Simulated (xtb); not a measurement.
Cl (SMILES [Cl+]), charge +1, triplet.

Here is a job for xtb.
```
$ xtb mol.xyz --gfn 1 --chrg 1 --uhf 2 --vomega --json

# file mol.xyz
1

Cl     0.00000000     0.00000000     0.00000000
```

**Question.** Give the vertical electron affinity (with the method's empirical shift) at the level GFN1-xTB run with xtb 6.7.1.

**Answer.** 12.85 eV

**Question.** Give the vertical ionisation energy (with the method's empirical shift) at the level GFN1-xTB.

**Answer.** 26.04 eV
